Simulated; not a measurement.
Someone proposes this structure and relaxes it. H6O2Si3 (intended: SMILES O1[SiH2]O[SiH2][SiH2]1), unrefined distance-geometry conformer 4.

```xyz
11

O      0.4606     1.2713     0.8276
Si     1.5275     0.4563    -0.1522
O      0.9696    -1.0321    -0.6567
Si    -0.7275    -1.0199    -0.7270
Si    -1.0331     0.4934     0.9074
H      2.7830     0.2463     0.6080
H      1.8742     1.3145    -1.3072
H     -1.2627    -0.5546    -1.9996
H     -1.2523    -2.3268    -0.3495
H     -1.1606    -0.1998     2.2091
H     -2.1788     1.3515     0.6402
```
Charge 0, spin multiplicity 1.

Level of theory: PBE0/def2-TZVP, restricted.

After 10 energy evaluations the energy has fallen by 42.3 kJ/mol and the intended bonds are there. The end point (C2v): minimum.

Final geometry:
```xyz
11

O      0.4693     1.1048     0.8737
Si     1.5933     0.5011    -0.1691
O      0.8348    -0.6943    -1.0126
Si    -0.7591    -1.0974    -0.7485
Si    -1.0870     0.5169     0.9444
H      2.7333    -0.0622     0.5890
H      2.0437     1.5642    -1.0958
H     -1.5421    -0.9160    -1.9991
H     -0.8601    -2.5220    -0.3356
H     -1.3721    -0.0003     2.3086
H     -2.0542     1.6054     0.6451
```

Bonds are judged by distance (1.2 times the sum of covalent radii, 1.32 for bridging hydrogen, 1.5 where pieces are held stiffly; atoms across a flat four-ring of two O, N, S or halogen bridges, and doubly bridged s-block atoms, are not joined).
